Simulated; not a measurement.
Reaction (formal exchange of groups at the In–S bond): `[NH2][In]([OH])[SH]` + `O=CO` → `[NH2][In]([OH])[C](=O)O` + H₂S

Isolated molecules relaxed with PBE0-D4/def2-TZVP; ΔE leaves out vibrations. CCSD(T)/CBS is the MP2 limit (def2-TZVPP, def2-QZVPP) plus CCSD(T) − MP2 in def2-TZVPP, frozen cores. This one scheme is used for every species. Functionals use def2-TZVPP. Elements past krypton have def2 core potentials. For In outer-core shells are correlated without core-valence functions, which leaves a few kJ/mol of doubt a bond. Each species was taken in one conformer, which may not be the lowest.

```csv
level,ΔE (kcal/mol),difference from CCSD(T)/CBS
PBE-D4,22.9,-1.9
revPBE-D4,22.5,-2.3
r2SCAN-D4,24.5,-0.3
CAM-B3LYP-D4,23.8,-1.0
ωB97X-V,24.2,-0.6
PBE-QIDH,26.3,1.5
PBE0,25.2,0.4
RPA@PBE/def2-TZVPP,22.8,-2.0
CCSD(T)/def2-TZVPP,24.2,-0.6
SCS-MP2/def2-QZVPP,25.5,0.7
CCSD(T)/CBS,24.8,0
```

Largest T1 diagnostic among the species: 0.017.

From r2SCAN to r2SCAN0 (25 % exact exchange), in def2-TZVPP and without D4, ΔE moves by +1.5 kcal/mol. Leaving LDA and LC-ωPBE aside and taking each functional with its dispersion term where it has one, the values, not all of them listed here, spread over 4.4 kcal/mol, from BLYP-D4 to PBE-QIDH.

CCSD(T)/CBS has its own doubt, a few kJ/mol and more with outer-core shells, so smaller differences from it don't rank the levels.

Wall times of runs on species here (3 to 10 atoms): revPBE-D4/def2-TZVPP single point (4 runs), 0.15 to 4 s each on 2 to 4 threads; CCSD(T)/def2-QZVPP single point (2 runs), 8 s to 8 min each on 2 threads. They ran on various AMD EPYC processors (where recorded). Some hosts were shared, and the program was a development build.
